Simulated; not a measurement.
Input:

```yaml
crystal:
  periodic: [false, false, false]
  atoms:
    - { symbol: Si, position_ang: [0.7418, 0.9781, -0.6651] }
    - { symbol: F, position_ang: [1.0134, -0.987, -0.3833] }
    - { symbol: H, position_ang: [2.0094, 0.9754, 0.0428] }
    - { symbol: H, position_ang: [0.3546, 2.3926, -0.8055] }
    - { symbol: O, position_ang: [0.4126, 0.6093, -2.2002] }
    - { symbol: H, position_ang: [-0.964, -0.6971, 0.9683] }
    - { symbol: "N", position_ang: [-0.8798, 0.5999, 0.648] }
    - { symbol: H, position_ang: [0.2347, -1.6317, 0.2687] }
    - { symbol: O, position_ang: [-0.6986, -1.9434, 1.0728] }
    - { symbol: H, position_ang: [0.5368, -0.2788, -2.5285] }
    - { symbol: H, position_ang: [-0.7684, 1.1586, 1.48] }
    - { symbol: H, position_ang: [-1.7288, 0.8835, 0.1829] }
    - { symbol: H, position_ang: [-0.2636, -2.0592, 1.9191] }
basis:
  gaussian: { orbitals: "6-31G" }
hamiltonian:
  xc: b3lyp
  dispersion: d4
relax:
  f_tol: 0.15
  max_steps: 25
  restrain:
    - { distance: [0, 6], at: 1.82, k: 30.0 }
    - { distance: [5, 8], at: 0.97, k: 30.0 }
    - { distance: [7, 1], at: 0.88, k: 30.0 }
    - { distance: [0, 1], at: 2.98, k: 30.0 }
    - { distance: [5, 6], at: 2.32, k: 30.0 }
    - { distance: [7, 8], at: 2.27, k: 30.0 }
```

Command:

```bash
$ dft run input.yaml --threads 1 --pin off --max-ram 2048MiB --backend cpu --events-out ev --progress --plain --runs-dir out
```

Hardware: 1 thread of Intel(R) Xeon(R) Platinum 8259CL CPU @ 2.50GHz (Skylake/Cascade Lake) (shared host).

Task: Roughly how long does this run take, and how much memory?

Result: 2.6 min, with a peak of 0.18 GiB, for 22 ionic steps.
